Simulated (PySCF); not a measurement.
hydrogen bromide: proton affinities at several levels

Structure: `Br` (HBr). Atom numbers as in the mapped SMILES `[BrH:1]`.

All levels share the PBE0-D3(BJ)/def2-SVP structures and the PBE0-D3(BJ)/def2-SVP thermal terms; only the single-point energies (PySCF) change. Values are proton affinities (298 K, kJ/mol).

```tsv
level	Br1	abs. error
ωB97X-D3(BJ)/6-31G	536	43.3
ωB97X-D3(BJ)/def2-TZVP	590	10.8
ATcT 1.112	580
```

The spread: 54 kJ/mol, from 536 to 590.

Note: atoms from Ga to Kr are treated without relativity.

---

## How the method moves the proton affinities of isoxazole

Structure: `c1cnoc1` (C3H3NO). Non-hydrogen atoms are numbered in `[cH:1]1[cH:2][n:3][o:4][cH:5]1`. These are map numbers, not IUPAC locants.

All levels share the PBE0-D3(BJ)/def2-SVP structures and the PBE0-D3(BJ)/def2-SVP thermal terms; only the single-point energies (PySCF) change. Values are proton affinities (298 K, kJ/mol).

At TPSSh-D3(BJ)/ma-def2-SVP (grid 3):
| quantity | value |
| --- | --- |
| N3 | 860 |
| O4 | 676 |

Task: What does ωB97X-D3(BJ)/def2-TZVP give?

Result: N3: 861 (change 1); O4: 682 (change 6).

Known limits: ma-def2-SVP is a small basis, whose errors can reach tens of kJ/mol.

---

carbon dioxide: proton affinities at several levels

Structure: `O=C=O` (CO2). Coordinates in Å; atoms count from 1 in this order:
```
O    -1.1501    0.1637   -0.0122
C     0.0075    0.1020   -0.0083
O     1.1651    0.0403   -0.0045
```

All levels share the PBE0-D3(BJ)/def2-SVP structures and the PBE0-D3(BJ)/def2-SVP thermal terms; only the single-point energies (PySCF) change. Values are proton affinities (298 K, kJ/mol).

```
                                        level   O1  abs. error
B3LYP-D3(BJ)/def2-TZVP (grid 1, guess huckel)  537         1.8
                       ωB97X-D3(BJ)/def2-TZVP  543         4.4
                                   ATcT 1.112  539
```

The spread: 6 kJ/mol, from 537 to 543.

---

methanethial: proton affinities at several levels

Structure: `C=S` (CH2S). Non-hydrogen atoms are numbered in `[CH2:1]=[S:2]`.

All levels share the PBE0-D3(BJ)/def2-SVP structures and the PBE0-D3(BJ)/def2-SVP thermal terms; only the single-point energies (PySCF) change. Values are proton affinities (298 K, kJ/mol).

Measured (NIST Chemistry WebBook): proton affinity (−ΔH) 760 kJ/mol.

| level | S2 | time |
| --- | --- | --- |
| B3LYP/6-31G | 716 | 0.44 s |
| PBE0-D3(BJ)/def2-TZVP | 775 | 0.79 s |
| ωB97X-D3(BJ)/def2-TZVP | 782 | – |

Times are wall times for all single points of a level on 1 thread of AMD EPYC 9R45 96-Core, a shared host; the dash marks the run that also made the structures.

The spread: 66 kJ/mol, from 716 to 782.
